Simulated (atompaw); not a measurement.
## phosphorus (P): PAW (atompaw) pseudisation with LDA (PW92), non-relativistic reference atom.

```
Element                 : P (Z = 15)
Generator               : atompaw 4.2.0.5
Type                    : PAW
Functional              : LDA (PW92)
Relativity              : non-relativistic
Frozen core             : [He]
Valence charge          : 13
Reference configuration : 2s2 2p6 3s2 3p3
Partial waves           : 2s (bound): rc 0.65 bohr; 3s (bound): rc 0.90 bohr; 2p (bound): rc 0.65 bohr; 3p (bound): rc 1.00 bohr
Local potential         : troulliermartins scheme with l = 2 at 0 Ry, radius 0.95 bohr
Core correction         : smooth core density matched at 0.55 bohr
Augmentation charge     : sinc compensation charge, radius 0.95 bohr; PAW radius 1.00 bohr; waves and projectors: custom polynom2 7 10 vanderbiltortho
```

All-electron outer shells of the reference configuration (LDA (PW92), non-relativistic, ld1.x):

```
shell  level (eV)  outermost node (bohr)  outermost maximum (bohr)
   1s    -2069.75                      –                      0.07
   2s     -172.22                   0.14                      0.42
   2p     -124.53                      –                      0.36
   3s      -13.94                   0.66                      1.58
   3p       -5.61                   0.64                      1.83
```

Task: Does the generator finish with these settings?

Result: No. atompaw 4.2.0.5 stopped with "atompaw: The overlap operator has at least one negative eigenvalue!": the overlap operator built from these waves and projectors is not positive definite.

Timing: the atompaw run behind this lasted 0.18 s of wall time on one thread (processor not recorded).
